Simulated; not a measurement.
Consider the formal exchange of groups at the Si–C bond: `OC(O)(O)[SiH3]` + `C=C(C)[SiH2]F` → `C=C(C)[SiH2][SiH3]` + `OC(O)(O)F`.

Computed with an electronic-structure code on PBE0-D4/def2-TZVP structures; ΔE is electronic, products minus reactants. CBS: MP2 limit from def2 TZ/QZ plus the TZ coupled-cluster correction, frozen cores. One conformer a species, not always the lowest.

| species | CCSD(T)/CBS(def2) energy (Eh) |
| --- | --- |
| `OC(O)(O)[SiH3]` | -556.24843 |
| `C=C(C)[SiH2]F` | -507.28839 |
| `C=C(C)[SiH2][SiH3]` | -698.30589 |
| `OC(O)(O)F` | -365.18404 |

Task: Work out ΔE.

Result: ΔE = (-698.30589) + (-365.18404) − (-556.24843) − (-507.28839) = 0.04689 Eh = +123.1 kJ/mol.

Largest T1 diagnostic among the species: 0.012.

Wall-clock times of runs on species here: PBE0-D4/def2-TZVP vibrational analysis (2 runs), 61 s to 4.9 min each. They ran on 2 to 4 threads of Arm Neoverse V2 or Intel Xeon 6975P-C. Shared hosts; development build.
